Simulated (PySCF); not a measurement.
## Unknown compound

An unknown has the formula C₁₀H₆NP. Its calculated NMR data are:

1H NMR (500 MHz, computed): δ 9.81 (m, 1H), 8.82 (m, 1H), 8.59 (m, 1H), 8.41 (m, 1H), 8.19 (m, 1H), 8.04 (m, 1H).

13C{1H} NMR (computed): δ 171.8 (CH), 161.0 (C), 143.9 (CH), 141.1 (CH), 138.7 (CH), 137.5 (C), 135.8 (CH), 132.3 (CH), 125.3 (C), 117.5 (C).

Level of theory: coordinates at the GFN2-xTB level, shieldings: GIAO PBE0/pcSseg-1, in PySCF (isolated molecule, non-relativistic, one conformer).

Shifts are taken against calculated references (same method and geometry level): TMS for 1H, 13C.

**Question.** What is the structure?

**Answer.** 
- 10 carbon signals for 10 carbons: no two carbons are equivalent.
- Carbon types of the structure: 4 × C, 6 × CH, which accounts for all hydrogens.
- δC 171.8, 143.9, 141.1, 138.7, 135.8, 132.3: aromatic CH.
- δC 161.0, 137.5: ring-fusion aromatic carbon.
- δC 125.3: nitrile carbon; typical of a nitrile.
- δC 117.5: substituted aromatic carbon.
- δH 9.81, 8.82, 8.59, 8.41, 8.19, 8.04: hydrogen on an aromatic CH; it sits in the deshielding region of the aromatic ring current.

These data were computed for `C(#N)C1=CC2=CC=CC=C2P=C1`.

The shifts were computed for this structure.

Splittings by 31P in the carbon and heteronuclear signals aren't shown, as no couplings were computed. Shifts are as computed. Against solution values, carbons near 30 ppm lie about +3 ppm off and those near 130 ppm about +5 ppm. Of 1211 compounds with measured shifts, 218 miss one by over three times the rms of a fit or turn the order of signals round; such compounds aren't used in these exercises. Multiplicities follow the n + 1 count of equivalent neighbours, as no J values were calculated; m marks all less simple cases, F and P coupling included.

The PBE0/pcSseg-1 NMR shielding run behind this (18 atoms in its input) took 2.5 min (wall time) on one thread (processor not recorded).
